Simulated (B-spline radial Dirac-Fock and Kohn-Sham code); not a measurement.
Level of theory: ΔSCF Dirac-Fock with Breit, self-energy and vacuum polarisation, finite nucleus, configuration average; a radial finite-basis atomic code. Free atoms and ions in their tabulated ground configurations, energies from the vacuum level.

**Question.** Order these levels by binding energy, lowest first.
A. Bk⁶⁺ 2p1/2
B. Mc 2p3/2
C. Mc 2s
D. U⁺ 2s
E. Bh⁴⁺ 2p1/2
F. Pa³⁺ 2p3/2

**Answer.** F (16759.5 eV), D (21778.4 eV), A (24466.5 eV), B (28962.9 eV), E (32783.6 eV), C (42522.8 eV).

Values without a named source are computed, but for edge energies of neutral atoms, which are taken from tables.
